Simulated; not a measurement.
Coulomb parameter of the 5f shell of the einsteinium ion Es3+ in the model configuration [Rn] 5f9 7s1, as a second difference U = [E(n + 0.5) + E(n - 0.5) - 2 E(n)] / (0.5)^2 with all orbitals relaxed. "Bare": the charge of the atom changes with n. "Screened": the 7s shell takes up the change at fixed total charge, which measures U(5f,5f) + U(7s,7s) - 2 U(5f,7s). Calculated with a radial shooting solver on a logarithmic mesh with Libxc functionals: scalar-relativistic Kohn-Sham, PBE, spin-unpolarised, spherical densities, point nucleus.

| case | configuration | E - E(n) (eV) |
|---|---|---|
| start | [Rn] 5f9 7s1 | 0.000 |
| bare +0.5 | [Rn] 5f9.5 7s1 | -18.312 |
| bare -0.5 | [Rn] 5f8.5 7s1 | 22.377 |
| screened +0.5 | [Rn] 5f9.5 7s0.5 | -6.564 |
| screened -0.5 | [Rn] 5f8.5 7s1.5 | 7.801 |

U(bare) = 16.264 eV, U(screened by 7s) = 4.950 eV, against the Slater integral F0(5f,5f) = 23.418 eV with frozen orbitals.

Cost: 5 timed runs behind this took 0.19 to 0.2 s of wall time each (median 0.2 s), on one thread (processor not recorded).
